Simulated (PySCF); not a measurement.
Isomers of H6OSi3. Gas-phase values, no solvent. One relaxed conformer stands for each flexible species; it need not be the lowest. Strings in code marks are SMILES.

Calculation: r2SCAN-D4/def2-TZVP (PySCF 2.14.0). All candidates: neutral, multiplicity 1. Excitations are Tamm–Dancoff values on a coarser integration grid. The basis has no diffuse functions, so Rydberg states are missing or too high.

The S1 excitation (TDA) comes out as 3.60 eV. The LUMO comes out as -3.09 eV. The HOMO–LUMO gap is 3.50 eV.

### Question
Which member has these values?
(A) `O[Si](=[SiH2])[SiH3]` (H–O–Si–Si torsion 29°)
(B) `O1[SiH2][SiH2][SiH2]1`
(C) `O=[SiH][SiH2][SiH3]` (O–Si–Si–Si torsion 8°)
(D) `O/[SiH]=[SiH]/[SiH3]` (H–O–Si–Si torsion 22°)

### Answer
C, `O=[SiH][SiH2][SiH3]` (O–Si–Si–Si torsion 8°). The others give `O/[SiH]=[SiH]/[SiH3]` (H–O–Si–Si torsion 22°): 4.17 eV, -2.67 eV, 2.79 eV; `O[Si](=[SiH2])[SiH3]` (H–O–Si–Si torsion 29°): 3.76 eV, -2.69 eV, 2.54 eV; `O1[SiH2][SiH2][SiH2]1`: 5.51 eV, -1.39 eV, 5.19 eV
